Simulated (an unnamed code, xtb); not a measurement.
# Two isomers of C3H6I2

Structure I: `C[C@H](I)CI`, a singlet. Structure II: `ICCCI`, a singlet. Both are isolated molecules in the gas phase, relaxed with r2SCAN-D4/def2-SVP, each in the lowest conformer that the search found.

Quicker runs give these differences E(II) − E(I): GFN2-xTB +0.057 eV; HF/STO-3G −0.028 eV (at GFN2-xTB geometries); r2SCAN-D4/def2-SVP//GFN2-xTB +0.091 eV.

**Question.** Which of the two would you expect CCSD(T)/def2-SVP + ΔMP2/def2-TZVPP electronic energies to favour?

**Answer.** Structure I; the calculation gives E(II) − E(I) = +0.068 eV.

The same difference at several levels:

```json
{"level": "GFN2-xTB", "geometry": "GFN2-xTB", "E(II) − E(I) (eV)": "+0.057", "departure from the last row (eV)": "−0.011", "job, with rough time for the two": "optimisation"}
{"level": "HF/STO-3G", "geometry": "GFN2-xTB", "E(II) − E(I) (eV)": "−0.028", "departure from the last row (eV)": "−0.096", "job, with rough time for the two": "single point, 1.7 s"}
{"level": "r2SCAN-D4/def2-SVP//GFN2-xTB", "geometry": "GFN2-xTB", "E(II) − E(I) (eV)": "+0.091", "departure from the last row (eV)": "+0.023", "job, with rough time for the two": "single point, 4.9 s"}
{"level": "r2SCAN-D4/def2-SVP", "geometry": "r2SCAN-D4/def2-SVP", "E(II) − E(I) (eV)": "+0.091", "departure from the last row (eV)": "+0.023", "job, with rough time for the two": "optimisation, 48 s"}
{"level": "HF/def2-SVP", "geometry": "r2SCAN-D4/def2-SVP", "E(II) − E(I) (eV)": "+0.029", "departure from the last row (eV)": "−0.038", "job, with rough time for the two": "part of the CCSD(T) run"}
{"level": "MP2/def2-SVP", "geometry": "r2SCAN-D4/def2-SVP", "E(II) − E(I) (eV)": "+0.099", "departure from the last row (eV)": "+0.031", "job, with rough time for the two": "part of the CCSD(T) run"}
{"level": "CCSD(T)/def2-SVP", "geometry": "r2SCAN-D4/def2-SVP", "E(II) − E(I) (eV)": "+0.082", "departure from the last row (eV)": "+0.014", "job, with rough time for the two": "single point"}
{"level": "CCSD(T)/def2-SVP + ΔMP2/def2-TZVPP", "geometry": "r2SCAN-D4/def2-SVP", "E(II) − E(I) (eV)": "+0.068", "departure from the last row (eV)": "", "job, with rough time for the two": "single point, 91 s"}
```

As drawn, both hold the same kinds of bond in the same numbers. Structure I has 1 methyl group, II 0.

HF/STO-3G puts the two in the other order. The largest departure from CCSD(T)/def2-SVP + ΔMP2/def2-TZVPP is that of HF/STO-3G, 0.096 eV. The last row adds to CCSD(T) the change of the MP2 difference between the two basis sets, here −0.014 eV.

With harmonic frequencies from r2SCAN-D4/def2-SVP (ideal gas, rigid rotor, one conformer each, 298.15 K, 1 atm): on the last row, ΔE + ΔZPE = +0.084 eV. A mode under 50 cm⁻¹ makes harmonic enthalpies and free energies unreliable, so none is given.

The correlated steps freeze 11 core orbitals; the filled d shell of I is correlated, in a basis made for valence electrons. Atoms past krypton carry core potentials in the def2 sets, other sets are all-electron and non-relativistic, and no spin–orbit term is included. Programs: unnamed code, xtb 6.7.1; the last row on 2 threads of Arm Neoverse V2 on a shared host.
